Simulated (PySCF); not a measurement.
SiGeH6NOF

SiGeH6NOF is a small molecule, neutral, singlet. The structure, one conformer, was relaxed in the gas phase by PBE0-D3(BJ)/def2-SVP. No frequency run checks that it is a minimum.

SMILES: [OH][GeH]([F])[NH][SiH3]

```xyz
11

Ge    1.399   -0.261   -0.074
N    -0.267   -0.853   -0.394
Si   -1.726    0.061   -0.069
O     1.207    1.487    0.042
F     1.973   -0.738    1.504
H     2.456   -0.743   -1.067
H    -0.370   -1.782   -0.790
H    -1.679    0.676    1.289
H    -2.857   -0.914   -0.135
H    -1.975    1.141   -1.070
H     1.598    1.848    0.846
```
(Å; atoms numbered from 1)

Shieldings: GIAO PBE0/pcSseg-2. Shifts are against computed references at the same level: H TMS (σ 31.24 ppm), Si TMS (σ 341.3 ppm). Core levels by delta-SCF with SCAN, pcX-2 on the ionised atom and pcseg-1 elsewhere, spin-free X2C (2p3/2 is the spin-free 2p value less a third of a first-order spin-orbit splitting); from the vacuum level, for chosen atoms.

Give the shieldings and core levels atom by atom.


```csv
atoms,bonded to,σ (ppm),δ (ppm),core level (eV)
Ge1,1 F + 1 N + 1 O + 1 H,1326.1,-,-
N2,1 Ge + 1 Si + 1 H,234.6,-,1s 404.59
Si3,1 N + 3 H,394.8,-53.5,2p3/2 107.18
O4,1 Ge + 1 H,288.5,-,1s 538.59
F5,1 Ge,328.1,-,1s 691.26
H6,1 Ge,25.34,5.90,-
H7,1 N,30.36,0.88,-
H8 H9 H10,1 Si,26.44,4.80,-
H11,1 O,30.21,1.04,-
```

Values are those of this one static structure, with the three H of a rotating XH3 group averaged; atoms that internal rotation interchanges would show their mean in an NMR spectrum.

By CAM-B3LYP/def2-SVPD (TDDFT singlets, Tamm-Dancoff triplets, ionisation by delta-SCF), where does absorption start, and what does vertical ionisation take?

The lowest singlet lies at 6.66 eV (f 0.015), the strongest of the first 6 at 7.96 eV (f 0.092), the lowest triplet at 6.23 eV; vertical ionisation takes 10.11 eV.

Shieldings and excitations lack spin-orbit coupling, which matters at and next to atoms heavier than Zn.

Timing: 3 timed runs behind this (inputs of 11 atoms) needed 19 to 39 s of wall time each, on one thread of Arm Neoverse V2. Of these: PBE0/pcSseg-2 NMR shielding, 37 s; TDDFT CAM-B3LYP/def2-SVPD, 39 s. Each time covers all that its run computed. The hosts were shared, so the times are rough.
